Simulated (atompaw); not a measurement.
neon PAW (atompaw): all-electron and pseudo phase curves

```json
{
 "Element": "Ne (Z = 10)",
 "Generator": "atompaw 4.2.0.5",
 "Type": "PAW",
 "Functional": "PBE",
 "Relativity": "scalar-relativistic",
 "Frozen core": "[He]",
 "Valence charge": "8",
 "Reference configuration": "2s2 2p4 (charge +2)",
 "Partial waves": "2s (bound): rc 0.95 bohr; 2s channel at -4.5 Ry: rc 0.95 bohr; 2p (bound): rc 0.95 bohr; 2p channel at -3.45 Ry: rc 0.95 bohr",
 "Local potential": "troulliermartins scheme with l = 2 at 1 Ry, radius 0.85 bohr",
 "Core correction": "smooth core density matched at 0.60 bohr",
 "Augmentation charge": "sinc compensation charge, radius 0.75 bohr; PAW radius 0.95 bohr; waves and projectors: custom rrkj gramschmidtortho"
}
```

The phase is arctan(r·u′/u) with u = r·R(r), unwrapped; energies in Ry, scanned from -8 to 5 Ry. A pole is an energy at which the radial function vanishes at the test radius. The pseudo phase is shifted by a multiple of π to meet the all-electron one at the reference energy, and phase errors are pseudo minus all-electron; the curves can meet again beyond the range given. Levels narrower than the energy grid can be missing from the lists of poles.

| channel | radius (bohr) | reference energy (Ry) | poles, all-electron | poles, pseudo | unbroken range about the reference energy with phases within 0.05 rad | phase error 1 Ry above the reference energy (rad) |
| --- | --- | --- | --- | --- | --- | --- |
| s | 0.95 | -5.74 | 0.89 | 0.89 | the whole range | -0.000 |
| p | 0.95 | -4.03 | 0.68 | 0.68 | the whole range | +0.000 |

Phases in the p channel:

| E (Ry) | all-electron | pseudo |
| --- | --- | --- |
| -8.00 | 0.887 | 0.887 |
| -7.52 | 0.813 | 0.813 |
| -7.04 | 0.717 | 0.717 |
| -6.56 | 0.590 | 0.590 |
| -6.08 | 0.419 | 0.419 |
| -5.60 | 0.194 | 0.194 |
| -5.12 | -0.085 | -0.085 |
| -4.64 | -0.387 | -0.387 |
| -4.16 | -0.664 | -0.664 |
| -3.68 | -0.887 | -0.887 |
| -3.20 | -1.056 | -1.056 |
| -2.72 | -1.183 | -1.183 |
| -2.24 | -1.278 | -1.278 |
| -1.76 | -1.353 | -1.353 |
| -1.28 | -1.413 | -1.413 |
| -0.80 | -1.462 | -1.462 |
| -0.32 | -1.503 | -1.503 |
| 0.16 | -1.538 | -1.538 |
| 0.64 | -1.568 | -1.568 |
| 1.12 | -1.595 | -1.596 |
| 1.60 | -1.620 | -1.620 |
| 2.08 | -1.643 | -1.643 |
| 2.56 | -1.664 | -1.664 |
| 3.04 | -1.684 | -1.685 |
| 3.52 | -1.703 | -1.704 |
| 4.00 | -1.721 | -1.723 |
| 4.48 | -1.739 | -1.741 |
| 4.96 | -1.758 | -1.760 |

Run time: the atompaw run behind this needed 0.65 s (wall time) on one thread (processor not recorded).
